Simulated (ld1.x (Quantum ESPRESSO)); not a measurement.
**Cutoff test, Fr (Z = 87), TM**

ld1.x (Quantum ESPRESSO) 7.5 input, shortened:

```
&input
   title='Fr', zed=87., rel=0, dft='REVPBE', iswitch=3,
   config='[Rn] 6d0 7s1 7p0'
 /
 &inputp
   pseudotype=2, tm=.true., lloc=-1, rcloc=2.80,
   nlcc=.true., new_core_ps=.true., rcore=1.65
 /
3
6S  1  0   2.00   0.00  2.20  2.20  0.0
6P  2  1   6.00   0.00  4.00  4.00  0.0
6D  3  2   0.00   0.00  4.20  4.20  0.0
 &test
   configts(1)='6s2 6p6 6d0 7s1 7p0'
 /
```

Occupied shells without a wave of their own: 7s. They enter only through the test configuration that unscreens the potential, and ld1.x also counts them in the model core charge.

The pseudo-atom Hamiltonian at the reference potential is diagonalised in spherical Bessel functions j_l(qr) that vanish at 20 bohr, with q² up to the cutoff. All-electron valence levels (Ry): 6s -1.6724, 7s -0.1393, 6p -0.9265, 7p -0.0586, 6d -0.0554.

How do the lowest levels (Ry) of each channel move with the cutoff, and are there ghosts?

```json
{"cutoff (Ry)": "8", "s #1": "-1.6195", "s #2": "-0.1334", "s #3": "0.0106", "p #1": "-0.9264", "p #2": "-0.0588", "d #1": "-0.0552", "d #2": "0.0371", "f #1": "0.0635", "f #2": "0.1767", "Σ f·Δε (mRy)": "111.8"}
{"cutoff (Ry)": "10", "s #1": "-1.6487", "s #2": "-0.1362", "s #3": "0.0095", "p #1": "-0.9264", "p #2": "-0.0589", "d #1": "-0.0553", "d #2": "0.0370", "f #1": "0.0635", "f #2": "0.1767", "Σ f·Δε (mRy)": "50.4"}
{"cutoff (Ry)": "12", "s #1": "-1.6577", "s #2": "-0.1372", "s #3": "0.0091", "p #1": "-0.9264", "p #2": "-0.0589", "d #1": "-0.0553", "d #2": "0.0370", "f #1": "0.0635", "f #2": "0.1767", "Σ f·Δε (mRy)": "31.2"}
{"cutoff (Ry)": "18", "s #1": "-1.6607", "s #2": "-0.1376", "s #3": "0.0089", "p #1": "-0.9265", "p #2": "-0.0589", "d #1": "-0.0553", "d #2": "0.0370", "f #1": "0.0635", "f #2": "0.1766", "Σ f·Δε (mRy)": "24.6"}
{"cutoff (Ry)": "21", "s #1": "-1.6646", "s #2": "-0.1380", "s #3": "0.0088", "p #1": "-0.9265", "p #2": "-0.0589", "d #1": "-0.0553", "d #2": "0.0370", "f #1": "0.0635", "f #2": "0.1766", "Σ f·Δε (mRy)": "16.4"}
{"cutoff (Ry)": "25", "s #1": "-1.6684", "s #2": "-0.1384", "s #3": "0.0086", "p #1": "-0.9265", "p #2": "-0.0589", "d #1": "-0.0553", "d #2": "0.0370", "f #1": "0.0635", "f #2": "0.1766", "Σ f·Δε (mRy)": "8.4"}
{"cutoff (Ry)": "30", "s #1": "-1.6712", "s #2": "-0.1387", "s #3": "0.0085", "p #1": "-0.9265", "p #2": "-0.0589", "d #1": "-0.0553", "d #2": "0.0370", "f #1": "0.0635", "f #2": "0.1766", "Σ f·Δε (mRy)": "2.3"}
{"cutoff (Ry)": "35", "s #1": "-1.6717", "s #2": "-0.1387", "s #3": "0.0084", "p #1": "-0.9265", "p #2": "-0.0589", "d #1": "-0.0553", "d #2": "0.0370", "f #1": "0.0635", "f #2": "0.1766", "Σ f·Δε (mRy)": "1.5"}
{"cutoff (Ry)": "45", "s #1": "-1.6720", "s #2": "-0.1388", "s #3": "0.0084", "p #1": "-0.9265", "p #2": "-0.0589", "d #1": "-0.0553", "d #2": "0.0370", "f #1": "0.0635", "f #2": "0.1766", "Σ f·Δε (mRy)": "0.9"}
{"cutoff (Ry)": "50", "s #1": "-1.6722", "s #2": "-0.1388", "s #3": "0.0084", "p #1": "-0.9265", "p #2": "-0.0589", "d #1": "-0.0553", "d #2": "0.0370", "f #1": "0.0635", "f #2": "0.1766", "Σ f·Δε (mRy)": "0.3"}
{"cutoff (Ry)": "55", "s #1": "-1.6723", "s #2": "-0.1388", "s #3": "0.0084", "p #1": "-0.9265", "p #2": "-0.0589", "d #1": "-0.0553", "d #2": "0.0370", "f #1": "0.0635", "f #2": "0.1766", "Σ f·Δε (mRy)": "0.1"}
{"cutoff (Ry)": "400", "s #1": "-1.6724", "s #2": "-0.1388", "s #3": "0.0084", "p #1": "-0.9265", "p #2": "-0.0589", "d #1": "-0.0553", "d #2": "0.0370", "f #1": "0.0635", "f #2": "0.1766", "Σ f·Δε (mRy)": "0.0"}
```

Result: no extra level below or beside the all-electron valence levels (s, p, d, f tested); 10 mRy is reached at 25 Ry and 1 mRy at 45 Ry.

ld1.x takes every shell without a wave as core, so the model core holds the 7s electrons as well and exchange and correlation see them twice. This cancels in the reference configuration, but the file is broken for other ones, and its errors say nothing about a proper core correction.

Run time: the calculation behind this took 1.9 s on one thread (processor not recorded).
